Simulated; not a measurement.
Polarisability of the francium ion Fr6+, [Hg] 6p1, at imaginary frequency. All-electron calculation, scalar-relativistic Kohn-Sham, exchange-only LDA, spin-polarised, spherical densities, finite nucleus; open shells are filled with parallel spins first (spin-orbit coupling, left out, can overturn this in heavy ions); Fermi nuclear charge, rms radius 5.6951 fm. Program: a radial shooting solver on a logarithmic mesh with Libxc functionals. Response by self-consistent Sternheimer equations with the Hartree and adiabatic exchange-only LDA kernel, the relativistic mass of each level held fixed and spin-orbit coupling left out.

w (hartree),alpha1(iw) (bohr^3)
0.00266,4.919
0.0143,4.918
0.0360,4.913
0.0697,4.897
0.118,4.857
0.186,4.769
0.280,4.595
0.413,4.280
0.605,3.774
0.892,3.080
1.35,2.295
2.12,1.542
3.59,0.8779
6.94,0.3644
17.5,0.09161

Static values: alpha1 = 4.919 bohr^3 (0.7289 angstrom^3; uncoupled 8.512). C6 = 24.07, triple-dipole C9 = 80.50 atomic units. One-pole (London) frequency 4 C6 / (3 alpha1^2) = 1.326 hartree, against 2.548 for minus the highest occupied eigenvalue.

Run time: the calculation behind this took 1.9 s of wall time on one thread (processor not recorded).
